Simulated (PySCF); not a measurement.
**Ionisation energy of Es⁷⁷⁺ by level of theory**

Es⁷⁷⁺ [Ar] 3d4 [3d3/2^4, M_J = 0] → Es⁷⁸⁺ [Ar] 3d3 [3d3/2^3, M_J = 3/2], as a difference of total energies. Computed with PySCF 2.14 in an even-tempered Gaussian basis (15 s from 31 bohr⁻², ratio 2.8; 13 p from 40 bohr⁻², ratio 2.8; 8 d from 40 bohr⁻², ratio 2.8; 3 f from 130 bohr⁻², ratio 3), with the two-component X2C-1e Hamiltonian. Correlated levels: [Ne] frozen; the 72 highest virtual spinors dropped. "Screened" scales the spin-orbit matrix elements by Boettger's factors to mimic the two-electron term; Breit and QED terms are absent.

| method | ionisation energy (eV) |
| --- | --- |
| GHF (spin-free) | 10251.1 |
| GMP2 (spin-free) | 10251.2 |
| GHF (screened spin-orbit) | 10407.5 |
| GMP2 (screened spin-orbit) | 10408.4 |

Breit and QED terms and the two-electron picture change are absent.

The spin-free rows relax to the high-spin LS determinant and lack the spin-orbit shift.

The labels give the starting determinants; with spin-orbit coupling the two ends relaxed to ⟨J²⟩ = 0.00, ⟨L²⟩ = 2.63, ⟨S²⟩ = 2.63 and ⟨J²⟩ = 3.75, ⟨L²⟩ = 7.56, ⟨S²⟩ = 2.20.

For comparison: 10400 ± 120 eV (theoretical estimate listed by NIST; NIST Atomic Spectra Database, ionization energies).
